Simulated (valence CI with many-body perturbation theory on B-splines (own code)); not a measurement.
Results of a calculation; reference values are marked as such.
## Assign the levels of Lr I

Method: relativistic CI+MBPT: three valence electrons over a frozen Dirac-Fock core [Rn] 5f14, a basis of 9 s, 9 p, 10 d, 8 f, 5 g, 3 h, 1 i functions for each j, with the one-electron correlation potential Σ1, the two-electron term Σ2, the three-electron term Σ3, Breit, model QED; selected CI, second order for the rest, scaled by the run's own slope (own B-spline code, finite nucleus).

With an open or low-lying d shell, typical errors are a few hundred cm⁻¹, and configurations can be misplaced against each other by 1,000 to 3,000.

```csv
No.,J,Parity,E (cm⁻¹),g
1,1/2,odd,0.0,0.664
2,3/2,even,756,0.800
3,5/2,even,4341,1.200
4,3/2,odd,8660,1.334
5,3/2,odd,19780,0.476
6,1/2,even,20639,2.015
9,3/2,even,24132,0.426
10,5/2,even,25099,1.041
13,7/2,odd,26681,1.256
14,7/2,even,26849,1.236
18,3/2,odd,28258,1.320
20,3/2,even,28625,0.848
21,9/2,even,28689,1.324
```

Energies count from the lowest level. Strongly mixed levels and levels close to another of their J and parity are left out, so the numbers can have gaps.

Task: Give configuration and LS term of each level.

Result: 1: 7s2 7p 2P°; 2: 6d 7s2 2D; 3: 6d 7s2 2D; 4: 7s2 7p 2P°; 5: 6d 7s 7p 4F°; 6: 7s2 8s 2S; 9: 6d2 7s 4F; 10: 6d2 7s 4F; 13: 6d 7s 7p 4F°; 14: 6d2 7s 4F; 18: 7s2 8p 2P°; 20: 7s2 7d 2D; 21: 6d2 7s 4F.

Time and hardware: the calculation behind this took 3.4 min of wall time on one thread of Intel Xeon at 2.3 GHz. The host was shared, so the time is rough.
